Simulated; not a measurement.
One start relaxed at several levels (unnamed code in def2-TZVP; correlated levels with the program's default frozen cores; r2SCANh unrestricted, CAM-B3LYP unrestricted, MP2 restricted, CCSD(T) restricted): GeF2, multiplicity 1.

```xyz
3

Ge    -0.0093     0.0046     0.8051
F      0.6410     1.1415    -0.3825
F     -0.6318    -1.1461    -0.4226
```
Charge 0, spin multiplicity 1.

MP2 started from a stationary point reached with r2SCANh/def2-TZVP; CCSD(T) started from a stationary point reached with r2SCANh/def2-TZVP. Bonds are judged by distance (1.2 times the sum of covalent radii, 1.32 for bridging hydrogen, 1.5 where pieces are held stiffly; atoms across a flat four-ring of two O, N, S or halogen bridges, and doubly bridged s-block atoms, are not joined).

```
level      first stationary point  lowering from it (kcal/mol)        final structure  point group  F–Ge bonds (Å)  lowest mode (cm⁻¹)  rough cost (core-s, shared machine)
---------  ----------------------  ---------------------------  ---------------------  -----------  --------------  ------------------  -----------------------------------
r2SCANh                   minimum                          0.0  same bonds, bent, 97°          C2v           1.739                 267                                   30
CAM-B3LYP                 minimum                          0.0  same bonds, bent, 97°          C2v           1.744                 261                                   20
MP2                       minimum                          0.0  same bonds, bent, 97°          C2v           1.741                 268        20 (from a pre-relaxed start)
CCSD(T)                   minimum                          0.0  same bonds, bent, 97°          C2v           1.739                 269       500 (from a pre-relaxed start)
```

No other multiplicity that converged ends lower.
r2SCANh, CAM-B3LYP: At the end point <S²> = 0.00.
